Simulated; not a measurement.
The gradient vanishes at this geometry of C2H6Si (point group Cs).

```xyz
9

Si     1.0756    -1.0647    -0.5074
C      0.3132     0.4259    -0.1716
C     -1.0087     0.6501     0.4873
H      2.3943    -1.1328    -1.1703
H      0.4656    -2.3667    -0.1577
H      0.8513     1.3232    -0.4724
H     -1.5006    -0.2856     0.7616
H     -0.9005     1.2477     1.3994
H     -1.6903     1.2029    -0.1688
```
Charge 0, spin multiplicity 1.

Minimum or saddle, according to PBE0/def2-TZVP, restricted?

Minimum. Harmonic wavenumbers (cm⁻¹): 212, 236, 403, 445, 621, 790, 816, 939, 1002, 1033, 1149, 1341, 1400, 1470, 1491, 2259, 2285, 3022, 3071, 3112, 3154. Another start of this set ends 0.73 eV lower at this level (C=C[SiH3]; Cs).
